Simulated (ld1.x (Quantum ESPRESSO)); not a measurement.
# molybdenum: what ld1.x (Quantum ESPRESSO) 7.5 does with a changed input

Command:

```bash
ld1.x < Mo.in > Mo.out
```

Input:

```
&input
   title='Mo', zed=42., rel=2, dft='PZ', iswitch=3,
   config='[Kr] 4d5 5s0.75 5p0.25', rel_dist='average',
   nld=5, rlderiv=3.85, eminld=-2.0, emaxld=5.0, deld=0.02
 /
 &inputp
   pseudotype=2, tm=.true., lloc=-1, rcloc=0.05,
   nlcc=.false.,
   file_pseudopw='Mo.UPF', file_wfcaegen='ae.wfc', file_wfcncgen='nc.wfc', file_beta='beta', file_chi='chi'
 /
3
5S  1  0   0.75   0.00  2.55  2.55  0.0
5P  2  1   0.25   0.00  3.55  3.55  0.0
4D  3  2   5.00   0.00  1.60  1.60  0.0
 &test
   configts(1)='4d5 5s0.75 5p0.25'
 /
```

This is an input that runs to its end, with one change: rcloc set to 0.05 bohr. The unchanged file is no sound one. Note: ghost states, extra bound levels that the all-electron valence spectrum of the same l lacks: s at -90.9 eV, p3/2 at -24.4 eV, p1/2 at -22.1 eV. A true bound ghost makes a file unfit for plane-wave use.

How does the run end?

The program stops during the generation: "compute_potps: problems with find_qi". Messages: qmax not found.

```
     Ekin =    8386.261809 Ry,    4193.130904 Ha,  114100.904622 eV
     Encl =  -19553.824322 Ry,   -9776.912161 Ha, -266043.333099 eV
     Eh   =    3316.438314 Ry,    1658.219157 Ha,   45122.441963 eV
     Exc  =    -238.817029 Ry,    -119.408514 Ha,   -3249.271202 eV

     normalization and overlap integrals

     s(1S/1S) =  1.000000  <r> =   0.0352  <r2> =    0.0017  r(max) =   0.0229
     s(2S/2S) =  1.000000  <r> =   0.1536  <r2> =    0.0279  r(max) =   0.1303
     s(2P/2P) =  1.000000  <r> =   0.1308  <r2> =    0.0210  r(max) =   0.1015
     s(2P/2P) =  1.000000  <r> =   0.1354  <r2> =    0.0224  r(max) =   0.1054
     s(3S/3S) =  1.000000  <r> =   0.4295  <r2> =    0.2115  r(max) =   0.3819
     s(3P/3P) =  1.000000  <r> =   0.4239  <r2> =    0.2094  r(max) =   0.3724
     s(3P/3P) =  1.000000  <r> =   0.4345  <r2> =    0.2198  r(max) =   0.3819
     s(4S/4S) =  1.000000  <r> =   1.1062  <r2> =    1.3896  r(max) =   0.9874
     s(4P/4P) =  1.000000  <r> =   1.2154  <r2> =    1.6983  r(max) =   1.0511
     s(4P/4P) =  1.000000  <r> =   1.2475  <r2> =    1.7900  r(max) =   1.0777
     s(3D/3D) =  1.000000  <r> =   0.4135  <r2> =    0.2059  r(max) =   0.3206
     s(3D/3D) =  1.000000  <r> =   0.4170  <r2> =    0.2092  r(max) =   0.3246
     s(4D/4D) =  1.000000  <r> =   1.9729  <r2> =    4.9102  r(max) =   1.3838
     s(4D/4D) =  1.000000  <r> =   2.0041  <r2> =    5.0778  r(max) =   1.4012
     s(5S/5S) =  1.000000  <r> =   3.5301  <r2> =   14.3446  r(max) =   2.8931
     s(5P/5P) =  1.000000  <r> =   5.0373  <r2> =   29.9559  r(max) =   3.9053
     s(5P/5P) =  1.000000  <r> =   5.2058  <r2> =   31.9938  r(max) =   4.0545

     ------------------------ End of All-electron run ------------------------

     --------------------- Generating NC pseudopotential ---------------------

      Generating local potential from pseudized AE potential:
      Matching radius rcloc =   0.0500
     Message from routine find_qi:
     qmax not found

 %%%%%%%%%%%%%%%%%%%%%%%%%%%%%%%%%%%%%%%%%%%%%%%%%%%%%%%%%%%%%%%%%%%%%%%%%%%%%%
     Error in routine compute_potps (1):
     problems with find_qi
 %%%%%%%%%%%%%%%%%%%%%%%%%%%%%%%%%%%%%%%%%%%%%%%%%%%%%%%%%%%%%%%%%%%%%%%%%%%%%%

     stopping ...
```

Cost: of two timed runs behind this (1 unconverged or failed), the shorter lasted 0.17 s of wall time and the longer 3.6 s, on one thread (processor not recorded).
